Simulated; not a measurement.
Reactions of `FB[CH2][GeH3]`.

Program: an electronic-structure code. Geometries: PBE0-D4/def2-TZVP. ΔE: electronic, gas phase. CCSD(T)/CBS is the MP2 limit (def2-TZVPP, def2-QZVPP) plus CCSD(T) − MP2 in def2-TZVPP, frozen cores. This one scheme is used for every species. For As, Ge outer-core shells are correlated without core-valence functions, which leaves a few kJ/mol of doubt a bond. Scalar relativity is left out up to krypton. Each species was taken in one conformer, which may not be the lowest.

Task: Order these by ΔE at CCSD(T)/CBS, lowest first. (An estimate is asked.)
A. `FB[CH2][GeH3]` + `O[SiH2][SiH3]` → `FBO[SiH2][SiH3]` + `[CH3][GeH3]`
B. `FB[CH2][GeH3]` + `CN[SiH3]` → `C[N]([SiH3])[GeH3]` + `CBF`
C. `FB[CH2][GeH3]` + `O[AsH2]` → `O[AsH][GeH3]` + `CBF`
D. `FB[CH2][GeH3]` + `C#CF` → `FC#C[CH2][GeH3]` + `BF`
E. `FB[CH2][GeH3]` + `[SiH3]N[SiH3]` → `FBN([SiH3])[SiH3]` + `[CH3][GeH3]`
F. `FB[CH2][GeH3]` → `B[CH](F)[GeH3]`
G. `FB[CH2][GeH3]` + `S[SiH2]Cl` → `Cl[SiH2][S][GeH3]` + `CBF`
H. `FB[CH2][GeH3]` → `CBF` + `[GeH2]`

Result: A (-31.1 kcal/mol), E (-24.3 kcal/mol), G (-11.8 kcal/mol), C (-8.0 kcal/mol), B (-2.7 kcal/mol), D (+12.8 kcal/mol), H (+40.3 kcal/mol), F (+62.5 kcal/mol).

Largest T1 diagnostic: 0.013, for `FBO[SiH2][SiH3]`.

Wall-clock times of runs on species here (3 to 13 atoms): PBE0-D4/def2-TZVPP single point (18 runs), 0.3 to 20 s each; PBE0-D4/def2-TZVP vibrational analysis (15 runs), 2.1 s to 9.5 min each. They ran on 2 to 4 threads of various AMD EPYC and Arm Neoverse processors (where recorded). Some hosts were shared with other jobs. The program was a development build.
